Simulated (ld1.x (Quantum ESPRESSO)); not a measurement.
# Building the PAW potential for neptunium (Np) (PW91, scalar-relativistic).

```
Element                 : Np (Z = 93)
Generator               : ld1.x (Quantum ESPRESSO) 7.5
Type                    : PAW
Functional              : PW91
Relativity              : scalar-relativistic
Frozen core             : [Rn]
Valence charge          : 7
Reference configuration : 5f4 6d1 7s2 7p0
Partial waves           : 7s (bound): rcut 3.40, rcutus 3.85 bohr; 7s channel at 0.15 Ry: rcut 3.40, rcutus 3.85 bohr; 7p (bound, empty): rcut 3.70, rcutus 4.55 bohr; 7p channel at 0.5 Ry: rcut 3.70, rcutus 4.55 bohr; 6d (bound): rcut 3.05, rcutus 3.95 bohr; 6d channel at 2.1 Ry: rcut 3.05, rcutus 3.95 bohr; 5f (bound): rcut 1.30, rcutus 1.80 bohr; 5f channel at 0.5 Ry: rcut 1.30, rcutus 1.80 bohr
Local potential         : all-electron potential smoothed inside 3.90 bohr (lloc = -1)
Core correction         : a·sin(br)/r model core, default radius (ld1.x builds one for every PAW set, though the input has nlcc=.false.)
Augmentation charge     : PSQ, inside the norm-conserving radii
```

All-electron outer shells of the reference configuration (PW91, scalar-relativistic, ld1.x):

```tsv
shell	level (eV)	outermost node (bohr)	outermost maximum (bohr)
6s	-50.01	0.76	1.32
6p	-24.03	0.87	1.58
7s	-4.35	1.71	3.42
5f	-4.31	0.43	1.02
6d	-2.31	1.05	2.35
7p	-1.18	2.17	4.92
```

Q: Is a potential produced?

A: No. ld1.x (Quantum ESPRESSO) 7.5 stopped with "new_paw_hamiltonian: negative rho": the spherical valence density built from the smooth waves and the augmentation charge turned negative at some radius.

The calculation behind this lasted 0.3 s of wall time on one thread (processor not recorded).
